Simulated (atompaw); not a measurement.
## Cutoff test, Ra (Z = 88), PAW (atompaw)

```json
{"Element": "radium (Ra)", "Generator": "atompaw 4.2.0.5", "Type": "PAW", "Functional": "PBE", "Relativity": "scalar-relativistic", "Frozen core": "[Xe] 4f14 5d10 6s2", "Valence charge": "8", "Reference configuration": "6p6 6d0 7s1 7p1", "Partial waves": "7s (bound): rc 3.00 bohr; 7s channel at 3 Ry: rc 3.00 bohr; 6p (bound): rc 2.60 bohr; 7p (bound): rc 3.00 bohr; 6d (bound, empty): rc 3.00 bohr; 6d channel at 3 Ry: rc 3.00 bohr", "Local potential": "bessel scheme, radius 2.10 bohr", "Core correction": "smooth core density matched at 1.85 bohr", "Augmentation charge": "besselshape compensation charge, radius 2.55 bohr; PAW radius 3.00 bohr; waves and projectors: custom rrkj gramschmidtortho"}
```

The pseudo-atom Hamiltonian at the reference potential is diagonalised in spherical Bessel functions j_l(qr) that vanish at 20 bohr, with q² up to the cutoff. All-electron valence levels (Ry): 7s -0.2954, 6p -1.3171, 7p -0.1185, 6d -0.1618.

Question: How do the lowest levels (Ry) of each channel move with the cutoff, and are there ghosts?

Answer:

```csv
cutoff (Ry),s #1,s #2,p #1,p #2,d #1,f #1,Σ f·Δε (mRy)
8,-3.3455,-0.2902,-1.3104,-0.1139,-0.1605,0.0568,50.5
10,-3.7932,-0.2947,-1.3155,-0.1166,-0.1616,0.0567,12.9
12,-3.9288,-0.2953,-1.3169,-0.1180,-0.1618,0.0567,2.3
15,-3.9572,-0.2953,-1.3170,-0.1184,-0.1618,0.0567,1.1
18,-3.9609,-0.2954,-1.3171,-0.1184,-0.1618,0.0567,0.7
21,-3.9609,-0.2954,-1.3171,-0.1184,-0.1618,0.0567,0.3
25,-3.9609,-0.2954,-1.3171,-0.1185,-0.1618,0.0567,0.1
400,-3.9610,-0.2954,-1.3172,-0.1185,-0.1618,0.0567,0.0
```

Result: ghost state, extra bound levels that the all-electron valence spectrum of the same l lacks: s at -53.9 eV (a true bound ghost makes a file unfit for plane-wave use); 10 mRy is reached at 12 Ry and 1 mRy at 18 Ry.

Cost: the atompaw run behind this took 17 s on one thread (processor not recorded).
